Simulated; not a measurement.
A set of 12 reactions (hydrogenolysis), with CCSD(T)/CBS values in kJ/mol:

```tsv
reaction	ΔE
`CN(C)[SiH](C)C` + H₂ → `C[SiH2]N(C)C` + CH₄	-22.4
`BBCCCl` + H₂ → `BB` + `CCCl`	-19.6
`CC[Se]BF` + H₂ → `C[Se]BF` + CH₄	-61.1
`CC(C)[O][InH2]` + H₂ → `CC[O][InH2]` + CH₄	-45.6
`C[SiH2][SnH2][SH]` + H₂ → `[SiH3][SnH2][SH]` + CH₄	-24.3
`[OH][GeH]([F])[GeH3]` + H₂ → `[OH][GeH2][GeH3]` + H–F	54.4
`[OH][Ga]([F])[SH]` + H₂ → `[F][GaH][SH]` + H₂O	31.5
`CC(C)BO` + H₂ → `CCBO` + CH₄	-69.7
`[CH3][Al]([NH2])[CH]=O` + H₂ → `[NH2][AlH][CH]=O` + CH₄	-22.3
`C[SiH2]O[SiH2]F` + H₂ → `F[SiH2]O[SiH3]` + CH₄	-16.8
`[CH3][GeH2][C]#CF` + H₂ → `FC#[C][GeH3]` + CH₄	-32.1
`CC(C)[TeH]` + H₂ → H₂Te + `CCC`	-44.9
```

Computed with an electronic-structure code on PBE0-D4/def2-TZVP structures; ΔE is electronic, products minus reactants. CCSD(T)/CBS is the MP2 limit (def2-TZVPP, def2-QZVPP) plus CCSD(T) − MP2 in def2-TZVPP, frozen cores. This one scheme is used for every species. DFT in def2-TZVPP. B3LYP here is the variant with VWN-RPA as its local correlation; programs differ in this. Elements past krypton have def2 core potentials. For Ga, Ge, In, Se, Sn, Te outer-core shells are correlated without core-valence functions, which leaves a few kJ/mol of doubt a bond. Scalar relativity is left out up to krypton. One conformer a species, not always the lowest.

Give the mean, mean absolute and largest difference (level minus CCSD(T)/CBS, kJ/mol) for: PBE-D4, B3LYP-D4, ωB97X-V, ωB97M-V, r2SCAN, PBE0, B3LYP, MP2/def2-TZVPP, SCS-MP2/def2-TZVPP, CCSD/def2-TZVPP, HF/def2-QZVPP, SCS-MP2/def2-QZVPP, HF/CBS(def2), CCSD/CBS(def2). (An estimate is asked.)

Computed: 
```json
{"level": "PBE-D4", "mean": "0.5", "mean absolute": "2.5", "largest": "6.6"}
{"level": "B3LYP-D4", "mean": "-3.2", "mean absolute": "4.6", "largest": "-9.4"}
{"level": "ωB97X-V", "mean": "-2.8", "mean absolute": "4.4", "largest": "-14.3"}
{"level": "ωB97M-V", "mean": "-1.9", "mean absolute": "3.2", "largest": "-12.3"}
{"level": "r2SCAN", "mean": "-1.4", "mean absolute": "4.1", "largest": "-10.9"}
{"level": "PBE0", "mean": "-8.0", "mean absolute": "8.0", "largest": "-19.7"}
{"level": "B3LYP", "mean": "-11.9", "mean absolute": "12.9", "largest": "-25.7"}
{"level": "MP2/def2-TZVPP", "mean": "4.1", "mean absolute": "4.1", "largest": "10.5"}
{"level": "SCS-MP2/def2-TZVPP", "mean": "-1.0", "mean absolute": "3.5", "largest": "8.3"}
{"level": "CCSD/def2-TZVPP", "mean": "-5.9", "mean absolute": "5.9", "largest": "-15.4"}
{"level": "HF/def2-QZVPP", "mean": "-22.4", "mean absolute": "23.3", "largest": "-44.1"}
{"level": "SCS-MP2/def2-QZVPP", "mean": "-0.2", "mean absolute": "2.4", "largest": "6.6"}
{"level": "HF/CBS(def2)", "mean": "-22.4", "mean absolute": "23.3", "largest": "-44.1"}
{"level": "CCSD/CBS(def2)", "mean": "-4.4", "mean absolute": "4.4", "largest": "-8.3"}
```

The largest T1 diagnostic in the set is 0.016, for `CC[O][InH2]` (customary mark 0.02).

CCSD(T)/CBS is a level of theory with its own doubt, and the functionals carry their triple-zeta basis error, so these figures describe this set and don't rank the functionals.

Wall-clock times of runs on species here (2 to 19 atoms): PBE-D4/def2-TZVPP single point (30 runs), 0.1 to 8 s each on 2 to 4 threads, plus one NVIDIA H100 GPU for 3 of the runs; CCSD(T)/def2-QZVPP single point (7 runs), 0.15 to 17 s each on 2 threads, plus one NVIDIA H100 GPU for 2 of the runs; B97M-V/def2-TZVPP single point (25 runs), 0.15 to 17 s each on 2 to 4 threads, plus one NVIDIA H100 GPU for 3 of the runs; wB97M-V/def2-TZVPP single point (30 runs), 0.15 to 85 s each on 2 to 4 threads, plus one NVIDIA H100 GPU for 3 of the runs; PBE0-D4/def2-TZVP relaxation (30 runs), 0.15 s to 4 min each on 2 to 4 threads, plus one NVIDIA H100 GPU for 3 of the runs; PBE0-D4/def2-TZVP vibrational analysis (24 runs), 0.15 s to 5.4 min each on 2 to 4 threads, plus one NVIDIA H100 GPU for 2 of the runs. They ran on various AMD EPYC, Arm Neoverse and Intel Xeon processors (where recorded). Some hosts and some GPUs were shared with other jobs. The program was a development build.
